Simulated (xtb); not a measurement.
Br$_{3}$Pb, charge -1, quintet, geometry from GFN2-xTB of the parent state (such geometries of metal compounds can be far from the true shape) (a higher spin typed on purpose: for a closed-shell molecule this is an excited state); GFN2-xTB (xtb).

xtb was given this input:
```
$ xtb mol.xyz --gfn 2 --chrg -1 --uhf 4 --json

# file mol.xyz
4

Pb     0.00381371    -0.00015158     0.64375725
Br     0.60057734    -2.35520043    -0.50687391
Br     1.73497476     1.70048433    -0.51263926
Br    -2.34448708     0.65507125    -0.48871810
```

Output, abridged:

```
   ID    Z sym.   atoms
    1   82 Pb     1
    2   35 Br     2-4

           -------------------------------------------------
          |                Calculation Setup                |
           -------------------------------------------------

           -------------------------------------------------
          |                 G F N 2 - x T B                 |
           -------------------------------------------------

          ...................................................
          :                      SETUP                      :
          :.................................................:
          :  # basis functions                  34          :
          :  # atomic orbitals                  31          :
          :  # shells                           11          :
          :  # electrons                        26          :
          :  max. iterations                   250          :
          :  Hamiltonian                  GFN2-xTB          :
          :  restarted?                      false          :
          :  GBSA solvation                  false          :
          :  PC potential                    false          :
          :  electronic temp.          300.0000000     K    :
          :  accuracy                    1.0000000          :
          :  -> integral cutoff          0.2500000E+02      :
          :  -> integral neglect         0.1000000E-07      :
          :  -> SCF convergence          0.1000000E-05 Eh   :
          :  -> wf. convergence          0.1000000E-03 e    :
          :  Broyden damping             0.4000000          :
          :  net charge                         -1          :
          :  unpaired electrons                  4          :
          ...................................................

 iter      E             dE          RMSdq      gap      omega  full diag
   1    -14.4704226 -0.144704E+02  0.190E+01    0.00       0.0  T
   2    -14.4978008 -0.273782E-01  0.112E+01    0.00       1.0  T
   3    -14.4986508 -0.849993E-03  0.485E+00    0.00       1.0  T
   4    -14.5003170 -0.166619E-02  0.160E+00    0.00       1.0  T
   5    -14.5007066 -0.389518E-03  0.802E-01    0.00       1.0  T
   6    -14.4963464  0.436015E-02  0.130E+00    0.00       1.0  T
   7    -14.4852726  0.110738E-01  0.235E+00    0.01       1.0  T
   8    -14.4784625  0.681008E-02  0.267E+00    0.01       1.0  T
   9    -14.4972742 -0.188117E-01  0.106E+00    0.00       1.0  T
  10    -14.5005651 -0.329087E-02  0.382E-01    0.00       1.0  T
  11    -14.5008402 -0.275111E-03  0.128E-01    0.00       1.0  T
  12    -14.5008647 -0.245069E-04  0.630E-02    0.00       1.0  T
  13    -14.5008612  0.356446E-05  0.705E-02    0.00       1.0  T
  14    -14.5008611  0.100310E-06  0.638E-02    0.00       1.0  T
  15    -14.5008715 -0.104565E-04  0.140E-02    0.00       3.6  T
  16    -14.5008710  0.511749E-06  0.183E-02    0.00       2.7  T
  17    -14.5008718 -0.758004E-06  0.871E-03    0.00       5.7  T
  18    -14.5008719 -0.134517E-06  0.536E-03    0.00       9.3  T
  19    -14.5008720 -0.853384E-07  0.130E-03    0.00      38.5  T
  20    -14.5008720 -0.258053E-08  0.572E-04    0.00      87.4  T
  21    -14.5008720  0.292131E-09  0.627E-04    0.00      79.7  T

   *** convergence criteria satisfied after 21 iterations ***

         :::::::::::::::::::::::::::::::::::::::::::::::::::::
         ::                     SUMMARY                     ::
         :::::::::::::::::::::::::::::::::::::::::::::::::::::
         :: total energy             -14.499461528764 Eh    ::
         :: gradient norm              0.148425742326 Eh/a0 ::
         :: HOMO-LUMO gap              0.000001688063 eV    ::
         ::.................................................::
         :: SCC energy               -14.500869356727 Eh    ::
         :: -> isotropic ES            0.101444777498 Eh    ::
         :: -> anisotropic ES         -0.008211628063 Eh    ::
[...]
         4        2.0000           -0.6909201             -18.8009
         5        2.0000           -0.2899817              -7.8908
         6        2.0000           -0.2899815              -7.8908
         7        2.0000           -0.2767433              -7.5306
         8        1.9245           -0.2687039              -7.3118
         9        1.9245           -0.2687039              -7.3118
        10        1.7270           -0.2672549              -7.2724
        11        1.7089           -0.2671700              -7.2701
        12        1.7089           -0.2671699              -7.2701
        13        1.0063           -0.2615122              -7.1161
        14        1.0000           -0.0069703              -0.1897
        15        0.5000            0.0722364               1.9657 (HOMO)
        16        0.5000            0.0722365               1.9657 (LUMO)
        17                          0.1795154               4.8849
        18                          0.1795155               4.8849
        19                          0.1797230               4.8905
        20                          0.1802539               4.9050
        21                          0.1802540               4.9050
        22                          0.1844487               5.0191
        23                          0.1848224               5.0293
        24                          0.1848227               5.0293
        25                          0.1849132               5.0317
        26                          0.1858504               5.0572
       ...                                ...                  ...
        31                          0.4054172              11.0320
      -------------------------------------------------------------
                  HL-Gap            0.0000001 Eh            0.0000 eV
             Fermi-level           -0.0970439 Eh           -2.6407 eV

     #   Z          covCN         q      C6AA      α(0)
     1  82 Pb       2.586     0.019   483.093    43.509
     2  35 Br       0.862    -0.340   194.452    22.483
     3  35 Br       0.862    -0.340   194.452    22.483
     4  35 Br       0.862    -0.340   194.452    22.483

 Mol. C6AA /au·bohr⁶  :       4046.606492
 Mol. C8AA /au·bohr⁸  :     368573.280886
 Mol. α(0) /au        :        110.958373

Wiberg/Mayer (AO) data.
largest (>0.10) Wiberg bond orders for each atom

 ---------------------------------------------------------------------------
     #   Z sym  total        # sym  WBO       # sym  WBO       # sym  WBO
 ---------------------------------------------------------------------------
     1  82 Pb   1.204 --     4 Br   0.401     3 Br   0.401     2 Br   0.401
     2  35 Br   0.840 --     1 Pb   0.401     3 Br   0.219     4 Br   0.219
     3  35 Br   0.840 --     1 Pb   0.401     2 Br   0.219     4 Br   0.219
     4  35 Br   0.840 --     1 Pb   0.401     2 Br   0.219     3 Br   0.219
 ---------------------------------------------------------------------------

Topologies differ in total number of bonds
Writing topology from bond orders to xtbtopo.mol

molecular dipole:
                 x           y           z       tot (Debye)
 q only:        0.006      -0.000       0.990
   full:        0.010      -0.000       1.623       4.126
molecular quadrupole (traceless):
                xx          xy          yy          xz          yz          zz
 q only:       -4.929      -0.000      -4.930       0.088      -0.003       9.859
  q+dip:       -9.107       0.000      -9.109       0.162      -0.007      18.216
   full:       -7.668       0.000      -7.669       0.136      -0.006      15.337

           -------------------------------------------------
          | TOTAL ENERGY              -14.499461528764 Eh   |
          | GRADIENT NORM               0.148425742326 Eh/α |
          | HOMO-LUMO GAP               0.000001688063 eV   |
           -------------------------------------------------

normal termination of xtb
```
